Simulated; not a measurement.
Reactions of CH₅BrOSi (`OC[SiH2]Br`).

Isolated molecules relaxed with PBE0-D4/def2-TZVP; ΔE leaves out vibrations. CBS: MP2 limit from def2 TZ/QZ plus the TZ coupled-cluster correction, frozen cores. This one scheme is used for every species, atoms too. DFT in def2-TZVPP. Open shells (•) are unrestricted, without spin–orbit coupling. Spin–orbit coupling would lower the free atoms: a little for C, O, Si; clearly for Br. Bonds to Br, Ge, Se are less sure, by a few kJ/mol each and by 10 to 20 or more in all where they break to atoms, as the def2 sets lack core-valence functions. Scalar relativity is left out up to krypton. One conformer a species, not always the lowest.

```tsv
reaction	ωB97X-V (kJ/mol)	CCSD/CBS(def2) (kJ/mol)	PBE-D4 (kJ/mol)
`OC[SiH2]Br` + H₂Se → `[SeH][SiH2]Br` + CH₃OH	-68	-74	-70
`OC[SiH2]Br` + HCl → `ClC[SiH2]Br` + H₂O	-28	-36	-28
`OC[SiH2]Br` + HCl → `Cl[SiH2]Br` + CH₃OH	-103	-106	-97
`OC[SiH2]Br` + `NBF` → `OCNBF` + `[SiH3]Br`	34	37	41
`OC[SiH2]Br` + `C=N` → `C=N[SiH2]Br` + CH₃OH	-47	-50	-40
`OC[SiH2]Br` + `[NH2][GeH3]` → `OC[NH][GeH3]` + `[SiH3]Br`	28	31	34
`OC[SiH2]Br` → Br• + C• + 5 H• + O• + Si•	3031	2993	3057
`OC[SiH2]Br` + NH₃ → `N[SiH2]CO` + HBr	47	51	51
`OC[SiH2]Br` + H₂S → `OC[SiH2]S` + HBr	37	40	36
`OC[SiH2]Br` + H₂Se → `OC[SiH2][SeH]` + HBr	39	38	37
```

(1) Give the CCSD(T)/CBS values in the same order. (An estimate is asked.)

Largest T1 diagnostic: 0.012, for `C=N`.

## Answers

(1) The calculation gave: -74, -37, -104, 38, -49, 31, 3036, 51, 39, 38 kJ/mol.

Wall times of runs on species here (2 to 11 atoms): PBE0-D4/def2-TZVPP single point (21 runs), 0.2 to 4.1 s each; wB97X-V/def2-TZVPP single point (21 runs), 0.45 to 12 s each; PBE0-D4/def2-TZVP relaxation (21 runs), 0.6 to 41 s each; PBE0-D4/def2-TZVP vibrational analysis (18 runs), 0.8 s to 4.2 min each. They ran on 2 to 4 threads of various AMD EPYC and Arm Neoverse processors (where recorded). Some hosts were shared, and the program was a development build.
